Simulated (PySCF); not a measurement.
F2Sn (SMILES [F][Sn][F]), singlet, geometry from GFN2-xTB (such geometries of metal compounds can be far from the true shape) (core potentials on Sn).

PySCF was given this input:
```python
from pyscf import gto, scf, dft, solvent

mol = gto.M(
    atom='''
Sn    0.038386   -0.023092    0.340662
F     0.688704    1.477257   -0.940111
F    -0.901958   -1.348966   -0.952455
''',
    basis='def2-svpd',
    ecp={'Sn': 'def2-svpd'},
    charge=0,
    spin=0,
    verbose=4,
)

mf = dft.RKS(mol)
mf.xc = 'm062x'
mf = mf.PCM()
mf.with_solvent.method = 'IEF-PCM'
mf.with_solvent.eps = 46.826
mf.with_solvent.r_probe = 0.5
mf.kernel()
mf.analyze()
```

### Question
Predict the HOMO energy from M062X/def2-SVPD, IEF-PCM(dimethylsulfoxide) (PySCF).

### Answer
-10.06 eV

### Question
Give the nuclear repulsion energy at the level M062X/def2-SVPD, IEF-PCM(dimethylsulfoxide).

### Answer
114.1046 Eh

### Question
Estimate the dipole moment that M062X/def2-SVPD, IEF-PCM(dimethylsulfoxide) returns for this input.

### Answer
5.39 D

### Question
Predict the HOMO-LUMO gap from M062X/def2-SVPD, IEF-PCM(dimethylsulfoxide).

### Answer
7.91 eV

### Question
Estimate the number of basis functions that M062X/def2-SVPD, IEF-PCM(dimethylsulfoxide) returns for this input.

### Answer
78
